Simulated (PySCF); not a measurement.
# C2H9B2NO: core ionisation energies

Compound: C2H9B2NO.
Numbering: `[BH2:1][NH:2][BH:3][CH2:4][O:5][CH3:6]`

Method used: delta-SCF UKS SCAN, pcX-2 on the ionised atom, pcseg-1 elsewhere, spin-free X2C in PySCF. These are vertical core ionisation energies against the vacuum level, from separate self-consistent calculations with and without the core hole.

Question: List the computed XPS lines with their assignment.

Answer: 
| atom(s) | environment | level | binding energy (eV) | above the level's lowest (eV) | count |
| --- | --- | --- | --- | --- | --- |
| N2 | boron-bound nitrogen | N 1s | 404.98 | 0.00 | 1 |
| B3 | three-coordinate boron | B 1s | 195.82 | 0.00 | 1 |
| C4 | sp3 carbon bound to oxygen | C 1s | 291.62 | 0.00 | 1 |
| O5 | ether oxygen | O 1s | 538.54 | 0.00 | 1 |
| C6 | methoxy carbon | C 1s | 292.28 | +0.66 | 1 |

The listed C 1s values span 0.66 eV, from C4 (bonded to O, 2 H and B) to C6 (bonded to O and 3 H). Summing the Pauling electronegativity differences to the bonded atoms, each weighted by its formal bond order, gives -0.32 for the lowest site and -0.16 for the highest.

Question: What is the longest wavelength that can ionise O 1s of O5 vertically?

Answer: λ = hc/E = 12398.42 eV Å / 538.54 eV = 23.022 Å.

The list is incomplete; no value stands for B 1s of B1 (hole states with ⟨S²⟩ of 1 or more are left out). Spin contamination (⟨S²⟩ against 0.75 for a pure doublet) is marked for B 1s of B3 (0.85), which makes this value less certain. One conformer (not necessarily the lowest) at the PBE0-D3(BJ)/def2-SVP geometry, without solvent, vibrations or thermal averaging.

Hardware: one thread, Arm Neoverse V1 (aarch64), shared host with 32 logical CPUs at a one-minute load of 40. Cost: 52 s of wall time, 0.60 GiB resident at most.

Conformer computed: `[BH2:1][NH:2][BH:3][CH2:4][O:5][CH3:6]`: B1–N2–B3–C4 -179°, N2–B3–C4–O5 -1°, B3–C4–O5–C6 178°.
